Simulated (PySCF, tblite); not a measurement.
Compound: C6H8NP.
SMILES: `p1ncc(cc1C)C`

Level of theory: PBE0/pcSseg-1 in PySCF (dipole) on a GFN2-xTB geometry, gas phase.

Masses are those of the commonest isotopes; rigid-rotor values at the optimised geometry. 

(1) What are A, B and C (cm⁻¹)?

(2) What kind of rotor is it?

(3) What does the inertial defect say?

(4) Give the other two planar moments, Paa and Pbb, and the rms extents of the mass along the axes.

(5) List the rotational levels J(Ka,Kc) to J = 4 (K).

(6) Predict some low-J microwave lines.

Results:

(1) Ia = 181.53, Ib = 318.38, Ic = 493.64 u·Å²; 505379 MHz·u·Å²/I gives 2784, 1587 and 1024 MHz, that is A = 0.09286, B = 0.05295, C = 0.03415 cm⁻¹.

(2) An asymmetric top; Ray's κ = -0.360.

(3) Not planar: Δ = Ic − Ia − Ib = -6.26 u·Å². For a rigid frame Δ = −2 Σ m c², so Σ m c² = 3.13 u·Å² lies off the ab plane: 3.12 from hydrogen and 0.01 from heavier atoms. The atom farthest from that plane is 1.05 Å away.

(4) Paa = Σ m a² = (Ib + Ic − Ia)/2 = 315.25 and Pbb = Σ m b² = (Ia + Ic − Ib)/2 = 178.40 u·Å². With the mass M = 125.04 u, the rms extents √(P/M) along a, b and c are 1.59, 1.19, 0.16 Å.

(5) Above 0(0,0), as E/k:
J = 1: 1(0,1) 0.125, 1(1,1) 0.183, 1(1,0) 0.210
J = 2: 2(0,2) 0.368, 2(1,2) 0.406, 2(1,1) 0.487, 2(2,1) 0.660, 2(2,0) 0.667
J = 3: 3(0,3) 0.717, 3(1,3) 0.737, 3(1,2) 0.898, 3(2,2) 1.036, 3(2,1) 1.070, 3(3,1) 1.395, 3(3,0) 1.396
J = 4: 4(0,4) 1.164, 4(1,4) 1.173, 4(1,3) 1.434, 4(2,3) 1.531, 4(2,2) 1.620, 4(3,2) 1.908, 4(3,1) 1.917, 4(4,1) 2.394, 4(4,0) 2.395

(6) The dipole components are |μa| = 1.57 D, |μb| = 3.23 D, |μc| = 0.02 D. Intensities carry the squares of the components, which stand as 0.23 : 1.00 : 0.00 (a : b : c). Some lines, for components of 0.1 D or more:

```
type  branch         J(Ka,Kc)    MHz  lower level (cm⁻¹)
   a       Q  2(1,1) ← 2(1,2)   1691               0.282
   a       R  1(0,1) ← 0(0,0)   2611               0.000
   a       Q  3(1,2) ← 3(1,3)   3353               0.513
   b       Q  3(2,1) ← 3(1,2)   3579               0.624
   b       Q  2(2,0) ← 2(1,1)   3747               0.339
   b       R  1(1,1) ← 0(0,0)   3808               0.000
   b       R  2(0,2) ← 1(1,1)   3869               0.127
   b       R  3(1,2) ← 2(2,1)   4973               0.459
   b       Q  4(3,1) ← 4(2,2)   6186               1.126
   b       Q  3(2,2) ← 3(1,3)   6214               0.513
   a       R  3(0,3) ← 2(0,2)   7272               0.256
   b       Q  4(2,3) ← 4(1,4)   7463               0.815
   b       Q  3(3,1) ← 3(2,2)   7480               0.720
   a       R  3(2,1) ← 2(2,0)   8395               0.464
   b       R  4(1,4) ← 3(0,3)   9489               0.499
   b       Q  4(4,0) ← 4(3,1)   9953               1.332
   b       R  2(2,0) ← 1(1,1)  10096               0.127
   b       Q  4(4,1) ← 4(3,2)  10139               1.326
   a       R  4(3,2) ← 3(3,1)  10691               0.969
   b       R  3(2,1) ← 2(1,2)  13832               0.282
   b       R  3(3,1) ← 2(2,0)  15156               0.464
   b       R  4(3,2) ← 3(2,1)  17452               0.744
   b       R  4(4,1) ← 3(3,0)  20802               0.970
```

Its GFN2-xTB frequencies are all real (lowest 25 cm⁻¹). Constants of a rigid frame at the computed geometry: no zero-point averaging, no centrifugal distortion. A rigid rotor knows nothing of internal rotation, which can split or shift real lines. Quadrupole hyperfine structure (14N) is left out.

Run time: one of the runs behind this, the PBE0/pcSseg-1 NMR shielding run (16 atoms in its input), took 29 s (wall time) on one thread (processor not recorded).
